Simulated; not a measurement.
Exchange energies: the exact (Fock) value of the Kohn-Sham orbitals and density-functional approximations, in hartree. Species: Yb+ [Xe] 4f14 6s1; Au72+ [He] 2s2 2p3; As [Ar] 3d10 4s2 4p3; Rb4+ [Ar] 3d10 4s2 4p3; Nd49+ [Ne] 3s1. Method: non-relativistic Kohn-Sham, PBE, spin-polarised, spherical densities, point nucleus; computed with a radial shooting solver on a logarithmic mesh with Libxc functionals. Every spin shell is full or empty, so the densities are truly spherical. Functionals are evaluated on that one density, not self-consistently.

functional	Yb+	Au72+	As	Rb4+	Nd49+
exact	-275.707	-99.0963	-81.3857	-96.4884	-102.576
LDA	-265.24	-89.733	-76.817	-91.166	-94.535
PBEsol	-271.19	-94.928	-79.368	-94.068	-98.914
RPBE	-275.86	-98.943	-81.374	-96.346	-102.32
PW91	-276.59	-98.469	-81.503	-96.508	-102.17
OPTX	-281.21	-99.118	-82.131	-97.391	-102.70
AM05	-265.86	-91.290	-77.209	-91.610	-95.582
B86b	-276.50	-98.764	-81.549	-96.551	-102.37
APBE	-277.22	-99.272	-81.856	-96.897	-102.84
TPSS	-275.35	-99.105	-81.428	-96.379	-102.50
SCAN	-276.51	-99.105	-81.655	-96.726	-102.78
Tao-Mo	-274.12	-98.780	-80.963	-95.835	-101.98

Time and hardware: 5 timed runs behind this took 0.09 to 0.33 s of wall time each (median 0.19 s), on one thread (processor not recorded).
